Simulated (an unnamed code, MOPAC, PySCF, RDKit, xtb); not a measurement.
Dimer: HF (SMILES F) (first 2 atoms) with CH6Si (SMILES C[SiH3]); geometry from B3LYP-D3(BJ)/def2-TZVP.
(charge 0, multiplicity 1):
```csv
atom,x (Å),y (Å),z (Å)
F,0.4622,0.6342,-0.3607
H,0.7698,0.1600,0.3807
C,-1.2014,0.5199,2.6556
Si,0.2964,-0.5380,3.0190
H,-0.9048,1.5291,2.3663
H,-1.8417,0.5905,3.5367
H,-1.7883,0.0970,1.8390
H,1.1703,-0.6310,1.8088
H,-0.0782,-1.9256,3.3732
H,1.1324,0.0369,4.0969
```

| level | interaction energy (kcal/mol) | minus MP2/CBS(aug-cc-pV(D+d)Z, aug-cc-pV(T+d)Z) + ΔCCSD(T)/aug-cc-pV(D+d)Z | cost |
|---|---|---|---|
| UFF | 27.53 | 29.99 | - |
| AM1 | 2.41 | 4.86 | - |
| PM3 | -3.72 | -1.27 | - |
| PM7 | 2.08 | 4.53 | - |
| GFN1-xTB | -2.29 | 0.16 | - |
| HF/STO-3G (no counterpoise) | 2.36 | 4.81 | - |
| HF/6-31G* | 0.44 | 2.90 | - |
| HF/aug-cc-pV(T+d)Z | -0.38 | 2.08 | - |
| PBE-D3(BJ)/def2-TZVPPD | -3.65 | -1.19 | ×1 |
| PBE-D4/def2-TZVPPD | -3.46 | -1.00 | ×1 |
| BLYP/def2-TZVPPD | -1.72 | 0.73 | ×1 |
| BLYP-D4/def2-TZVPPD | -2.81 | -0.35 | ×1 |
| revPBE/def2-TZVPPD | -1.27 | 1.19 | ×1 |
| revPBE-D3(BJ)/def2-TZVPPD | -2.96 | -0.51 | ×1 |
| r2SCAN/def2-TZVPPD | -3.01 | -0.56 | ×2 |
| r2SCAN-D4/def2-TZVPPD | -3.20 | -0.75 | ×2 |
| B97M-V/def2-TZVPPD | -3.08 | -0.63 | ×3 |
| B3LYP/3-21G (no counterpoise) | -3.42 | -0.97 | - |
| B3LYP/6-31G* | -1.12 | 1.34 | - |
| B3LYP/6-31G* (no counterpoise) | -2.82 | -0.37 | - |
| B3LYP/def2-TZVPPD | -2.00 | 0.46 | ×1 |
| B3LYP-D3(BJ)/def2-TZVPPD | -3.21 | -0.76 | ×1 |
| B3LYP-D4/def2-TZVPPD | -2.85 | -0.40 | ×1 |
| PBE0/def2-TZVPPD | -2.56 | -0.10 | ×1 |
| PBE0-D3(BJ)/def2-TZVPPD | -3.24 | -0.78 | ×1 |
| PBE0-D4/def2-TZVPPD | -3.07 | -0.61 | ×1 |
| BHLYP-D3(BJ)/def2-TZVPPD | -3.08 | -0.62 | ×1 |
| BHLYP-D4/def2-TZVPPD | -2.80 | -0.35 | ×1 |
| M06-2X/6-31G* (no counterpoise) | -2.95 | -0.49 | - |
| CAM-B3LYP/def2-TZVPPD | -2.52 | -0.06 | ×1 |
| CAM-B3LYP-D3(BJ)/def2-TZVPPD | -3.15 | -0.69 | ×1 |
| CAM-B3LYP-D4/def2-TZVPPD | -3.04 | -0.59 | ×1 |
| B2PLYP/def2-TZVPPD | -2.13 | 0.32 | ×2 |
| B2PLYP-D4/def2-TZVPPD | -2.55 | -0.10 | ×2 |
| MP2/aug-cc-pV(D+d)Z | -1.91 | 0.55 | - |
| MP2/aug-cc-pV(T+d)Z | -2.27 | 0.19 | ×1 |
| MP2/CBS(aug-cc-pV(D+d)Z, aug-cc-pV(T+d)Z) | -2.42 | 0.04 | - |
| SCS-MP2/aug-cc-pV(D+d)Z | -1.45 | 1.01 | - |
| CCSD(T)/aug-cc-pV(D+d)Z | -1.95 | 0.51 | ×6 |
| MP2/CBS(aug-cc-pV(D+d)Z, aug-cc-pV(T+d)Z) + ΔCCSD(T)/aug-cc-pV(D+d)Z | -2.46 | 0.00 | ×7 |

 The comparison column counts from a level with limits of its own.

The rows run from -3.72 (PM3) to 27.53 kcal/mol (UFF). From aug-cc-pV(D+d)Z to aug-cc-pV(T+d)Z MP2 changes by -0.36. The dispersion term adds -1.08 in BLYP-D4, -1.69 in revPBE-D3(BJ), -0.19 in r2SCAN-D4. The 8 functionals in def2-TZVPPD without D3 or D4 span 1.81, from B97M-V to revPBE.

Interaction energies are E(AB) − E(A) − E(B) at the monomers' geometry in the complex; basis-set methods are counterpoise corrected. Rows marked so take none. RDKit's UFF carries no charges.

Frozen-core correlation. CBS: X⁻³ extrapolation of the correlation energy, Hartree–Fock from the larger set. Rows in 3-21G, 6-31G*, STO-3G carry no dispersion term and start afresh at each structure (6-31G* with six Cartesian d functions). The state reached by AM1, PM3, PM7 isn't checked; PM7 holds dispersion and hydrogen-bond terms.

The values were computed with the unnamed code; MOPAC for AM1, PM3, PM7 (differences of heats of formation); PySCF for 3-21G rows, 6-31G* rows, STO-3G rows, the dispersion terms; RDKit for the force fields; xtb for the GFN methods. Each number belongs to the level named beside it.

Costs are rough ratios of core time to PBE/def2-TZVPPD (about 13 s over the structures, on one shared machine); a dash marks a level with no comparable run of its own.
